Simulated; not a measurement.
Coupled-cluster diagnostics for ZnB₇⁻.

Geometry of the singlet (PBE0-D4/def2-SVPD):

```xyz
8

Zn    2.666    0.027   -1.896
B     0.279   -1.341    0.393
B    -0.864    1.240    1.069
B    -0.618    0.075   -0.752
B    -0.981   -0.591    0.977
B     0.957   -0.349   -0.667
B    -1.894    0.533    0.105
B     0.457    0.407    0.773
```

Correlated methods freeze 16 core orbitals. The geometry of the singlet was relaxed on an unsound state (restricted singlet, unstable towards broken spin symmetry at other levels and untested here). Another isomer (singlet) lies 0.82 eV lower at PBE0-D4/def2-TZVPD; other spin states weren't run for this one.

(1) Estimate the CCSD(T) correlation energy, the shares of MP2 and (T), T1 and the reference's ⟨S²⟩ for: charge -1, singlet, own geometry in def2-SVPD; and the rough time on 4 threads of Intel Xeon Platinum 8259CL on a shared host.

Results:

(1) 
```csv
state,basis,correlation (eV),MP2 share (%),(T) share (%),T1,⟨S²⟩ (pure),wall time,remarks
"charge -1, singlet, own geometry",def2-SVPD,-27.944,96.0,7.2,0.025,0.00 (0.00),48 s,"large T1 (0.025), restricted SCF unstable"
```
Customary marks for T1 are 0.02 (closed shells), 0.045 (open shells) and about 0.05 (3d metals). T1 exceeds 0.02 in 1 of 1 rows and 0.045 in 0; the higher it lies, the less the single-reference result can be trusted.
